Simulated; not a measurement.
**Group exchange: C2H7FSn + Cd(OH)2 → SnH2(CH3)F + CH4CdO2**

Species: C2H7FSn `C[CH2][SnH2][F]`, singlet; Cd(OH)2, singlet; SnH2(CH3)F, singlet; CH4CdO2 `C[O][Cd][OH]`, singlet. The partners trade CH3 for H: C–CH3 and O–H bonds give way to C–H and O–CH3.

Shapes, held fixed at every level: PBE0-D4/def2-TZVP. Flexible molecules stand in one conformer, not always the lowest. Programs: an electronic-structure code. The zero-point and thermal change to 298 K, harmonic and unscaled (PBE0-D4/def2-TZVP), is -1.2 kJ/mol.

(1) Estimate ΔH(298 K) of this reaction.

## Answers

(1) The highest level, CCSD(T)/def2-TZVPP, gives ΔH(298 K) = +51.3 kJ/mol; the levels span +27.9 to +57.7. The column of differences is taken from that level and isn't an error. No measured value is set beside it here. For atoms past krypton def2 sets carry core potentials with scalar relativity. Outer-core shells of Cd, Sn are correlated in most correlated rows, in sets that cover them unevenly.

```tsv
level	kind	ΔH(298 K) (kJ/mol)	less CCSD(T)/def2-TZVPP
HF/def2-SVP	Hartree–Fock	+27.9	-23.4
BHLYP-D4/def2-TZVPP	global hybrid	+46.0	-5.3
PBE0-D4/def2-TZVPP	global hybrid	+50.6	-0.7
wB97M-V/def2-TZVPP	range-separated hybrid	+50.5	-0.8
MP2/def2-TZVPP	perturbation theory	+57.7	+6.4
CCSD/def2-TZVPP	coupled cluster or CI	+50.6	-0.7
CCSD(T)/def2-TZVPP	coupled cluster or CI	+51.3	0.0
```

Run times: 24 timed runs behind this (inputs of 5 to 11 atoms) took 0.5 s to 3.3 min of wall time each (median 6.5 s), on 2 to 4 threads of various AMD EPYC and Arm Neoverse processors (where recorded). Some hosts were shared with other jobs. The program was a development build.
